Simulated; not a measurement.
Relaxation path of [Ti(OH2)6]3+ (intended: bonds 12 H–O, 6 O–Ti) (every atom displaced at random, sigma 0.10 A; pre-relaxed with GFN2-xTB). Level of theory: B3LYP (VWN5)/def2-SVP, unrestricted as run.

```xyz
19

Ti     0.0000     0.0000     0.0001
O     -1.8476    -0.7920     0.2541
H     -2.1799    -1.4053     0.9410
H     -2.6327    -0.6331    -0.3101
O     -0.8756     1.8043    -0.2891
H     -1.5925     2.1975     0.2507
H     -0.7040     2.4844    -0.9719
O     -0.1415    -0.4485    -1.9708
H      0.0667     0.0974    -2.7563
H     -0.4470    -1.2961    -2.3555
O      0.1416     0.4487     1.9709
H     -0.0662    -0.0970     2.7566
H      0.4478     1.2963     2.3553
O      0.8755    -1.8043     0.2895
H      1.5924    -2.1981    -0.2499
H      0.7030    -2.4843     0.9722
O      1.8476     0.7919    -0.2545
H      2.6336     0.6308     0.3078
H      2.1789     1.4075    -0.9398
```
Starting geometry (D3d, after the pre-relaxation). Charge +3, spin multiplicity 2.

Energy above the end point at the optimiser's evaluations (trial steps that it rejected included):

```tsv
evaluation	kcal/mol
1	4.10
2	1.45
3	1.11
4	1.09
5	1.09
6	0.87
7	0.72
8	0.08
9	0.02
10	0.00
11	0.00
```

Distances along the way (Å):

```json
[
 {"evaluation": "1", "Ti1–O17": "2.03", "Ti1–O5": "2.03", "Ti1–O11": "2.03"},
 {"evaluation": "3", "Ti1–O17": "2.08", "Ti1–O5": "2.08", "Ti1–O11": "2.08"},
 {"evaluation": "5", "Ti1–O17": "2.08", "Ti1–O5": "2.08", "Ti1–O11": "2.08"},
 {"evaluation": "7", "Ti1–O17": "2.08", "Ti1–O5": "2.08", "Ti1–O11": "2.08"},
 {"evaluation": "9", "Ti1–O17": "2.08", "Ti1–O5": "2.08", "Ti1–O11": "2.08"},
 {"evaluation": "11", "Ti1–O17": "2.08", "Ti1–O5": "2.08", "Ti1–O11": "2.08"}
]
```

Outcome: the intended bonds are there; minimum (S6). The multiplicity was held at 2, as expected for the single d electron of Ti(III). <S²> = 0.75.
